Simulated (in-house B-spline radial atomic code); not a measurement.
Whole-atom quantities along the 10-electron series, configuration [He] 2s2 2p6. Computed with a B-spline radial code for spherical atoms: non-relativistic Hartree-Fock, average of the configuration, point nuclei.

This level leaves out relativity, spin-orbit splitting included, which matters for heavy ions.

```
  ion   Z  E/Z² (Eh)  Σ<r²> (bohr²)  n(0)/Z³ (bohr⁻³)  Lamb diamagnetic shielding (ppm)  repulsion over attraction
Er58+  68    -1.8744        0.06606           0.69802                           4672.41                   0.031576
Tm59+  69    -1.8762        0.06404           0.69827                           4743.42                   0.031129
Yb60+  70    -1.8779       0.062111           0.69852                           4814.42                   0.030694
Lu61+  71          ?              ?                 ?                                 ?                          ?
Hf62+  72    -1.8812       0.058505           0.69899                           4956.42                   0.029859
Ta63+  73    -1.8828       0.056819           0.69922                           5027.43                   0.029458
 W64+  74    -1.8843       0.055204           0.69944                           5098.43                   0.029068
Re65+  75    -1.8858       0.053658           0.69966                           5169.43                   0.028689
Os66+  76    -1.8873       0.052176           0.69987                           5240.43                   0.028319
Ir67+  77    -1.8887       0.050754           0.70007                           5311.44                   0.027958
Pt68+  78          ?              ?                 ?                                 ?                          ?
Au69+  79    -1.8915       0.048079           0.70047                           5453.44                   0.027264
Hg70+  80    -1.8928       0.046821           0.70066                           5524.44                   0.026929
Tl71+  81    -1.8941       0.045611           0.70084                           5595.44                   0.026603
Pb72+  82    -1.8954       0.044448           0.70102                           5666.45                   0.026284
Bi73+  83    -1.8966       0.043328            0.7012                           5737.45                   0.025973
Po74+  84          ?              ?                 ?                                 ?                          ?
At75+  85     -1.899       0.041212           0.70154                           5879.45                   0.025373
Rn76+  86    -1.9001       0.040212           0.70171                           5950.45                   0.025083
Fr77+  87    -1.9012       0.039248           0.70187                           6021.46                   0.024799
Ra78+  88    -1.9023       0.038318           0.70203                           6092.46                   0.024522
Ac79+  89    -1.9034       0.037421           0.70218                           6163.46                   0.024251
Th80+  90    -1.9045       0.036554           0.70233                           6234.46                   0.023986
Pa81+  91    -1.9055       0.035718           0.70248                           6305.47                   0.023727
 U82+  92    -1.9065        0.03491           0.70263                           6376.47                   0.023473
Np83+  93    -1.9075       0.034129           0.70277                           6447.47                   0.023225
```

(1) Fill in the row of Lu61+.

(2) Fill in the row of Pt68+.

(3) Fill in the row of Po74+.

(4) With what power of Z does the column «Σ<r²> (bohr²)» change over this range?

Results:

(1) E/Z² (Eh): -1.8796; Σ<r²> (bohr²): 0.060267; n(0)/Z³ (bohr⁻³): 0.69876; Lamb diamagnetic shielding (ppm): 4885.42; repulsion over attraction: 0.030271.

(2) E/Z² (Eh): -1.8901; Σ<r²> (bohr²): 0.04939; n(0)/Z³ (bohr⁻³): 0.70027; Lamb diamagnetic shielding (ppm): 5382.44; repulsion over attraction: 0.027606.

(3) E/Z² (Eh): -1.8978; Σ<r²> (bohr²): 0.04225; n(0)/Z³ (bohr⁻³): 0.70137; Lamb diamagnetic shielding (ppm): 5808.45; repulsion over attraction: 0.02567.

(4) A fit of the logarithm of its size against log Z from Z = 68 to 93 has slope -2.11. Unscreened non-relativistic hydrogenic orbitals would give -2.

Run times: 26 timed runs behind this took 0.02 to 0.03 s of wall time each (median 0.03 s), on one thread (processor not recorded).
